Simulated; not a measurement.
The numbers below are computed, except where a source is named.
Q: Db4+, configuration [Rn] 5f14 6d1 (the NIST ground configuration). Code: a radial shooting solver on a logarithmic mesh with Libxc functionals. Model: scalar-relativistic Kohn-Sham, PBE, spin-unpolarised, spherical densities, finite nucleus; Fermi nuclear charge, rms radius 5.96 fm (estimated from 0.836 A^(1/3) + 0.57 fm). Some entries of the table are withheld. Estimate them.

orbital,occ.,eigenvalue (eV),<r^2> (bohr^2),<r> (bohr)
1s,2,-161668.8,0.0001756,0.01105
2s,2,-31939.23,0.002575,0.04635
2p,6,-25042.90,(1),0.04520
3s,2,-8424.351,0.01660,0.1202
3p,6,-6563.985,0.01901,0.1279
3d,10,(2),0.01607,0.1173
4s,2,-2338.834,0.07467,0.2572
4p,6,-1734.853,0.09123,0.2835
4d,10,(3),0.09840,0.2927
4f,14,-761.9256,0.09104,0.2805
5s,2,-590.5964,0.2971,0.5155
5p,6,-393.9117,0.3899,0.5895
5d,10,-221.1271,0.5163,0.6746
6s,2,(4),1.364,1.106
6p,6,-75.9220,2.140,1.383
5f,14,-63.2569,0.9428,0.8912
6d,1,-38.1034,4.325,(5)
7s,0,-37.7975,7.001,2.514
7p,0,-27.2879,10.97,3.147
6f,0,-16.6822,(6),3.647

A: 
(1) 2p <r^2> (bohr^2): 0.002515
(2) 3d eigenvalue (eV): -5273.418
(3) 4d eigenvalue (eV): -1242.939
(4) 6s eigenvalue (eV): -123.5143
(5) 6d <r> (bohr): 1.955
(6) 6f <r^2> (bohr^2): 14.91

The calculation behind this took 0.26 s on one thread (processor not recorded).
